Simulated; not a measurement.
`BOC(F)B[SiH3]` + `C[SeH]` → `C[Se]B[SiH3]` + `BOCF`  (ligand exchange at a B–C bond)

Isolated molecules relaxed with PBE0-D4/def2-TZVP; ΔE leaves out vibrations. CCSD(T)/CBS is the MP2 limit (def2-TZVPP, def2-QZVPP) plus CCSD(T) − MP2 in def2-TZVPP, frozen cores. DFT in def2-TZVPP. B3LYP here is the variant with VWN-RPA as its local correlation; programs differ in this. For Se outer-core shells are correlated without core-valence functions, which leaves a few kJ/mol of doubt a bond. Scalar relativity is left out up to krypton. Each species was taken in one conformer, which may not be the lowest.

| level | ΔE (kJ/mol) |
| --- | --- |
| ωB97X-V | -120.7 |
| ωB97M-V | -122.5 |
| PBE | -133.8 |
| B3LYP | -124.6 |
| CCSD/def2-TZVPP | -127.3 |
| HF/CBS(def2) | -113.9 |
| MP2/CBS(def2) | -140.6 |
| CCSD/CBS(def2) | -127.8 |

What does CCSD(T)/CBS give? (An estimate is asked.)

The calculation gave: -132.2 kJ/mol. The listed levels differ from it by 11.5, 9.7, -1.6, 7.6, 4.9, 18.3, -8.4, 4.4 kJ/mol.

Largest T1 diagnostic among the species: 0.014.

In def2-TZVPP, CCSD(T) changes the Hartree–Fock value by −17.1 kJ/mol (the triples alone add −4.4 kJ/mol) and MP2 changes it by −25.4 kJ/mol.

CCSD(T)/CBS has its own doubt, a few kJ/mol and more with outer-core shells, so smaller differences from it don't rank the levels.

Wall-clock times of runs on species here (6 to 13 atoms): PBE0-D4/def2-TZVPP single point (4 runs), 1.5 to 4.2 s each; CCSD(T)/def2-TZVPP single point (4 runs), 17 s to 19 min each. They ran on 2 to 4 threads of AMD EPYC 7R43 or Arm Neoverse V1 (where recorded). Some hosts were shared, so the times are rough. The program was a development build.
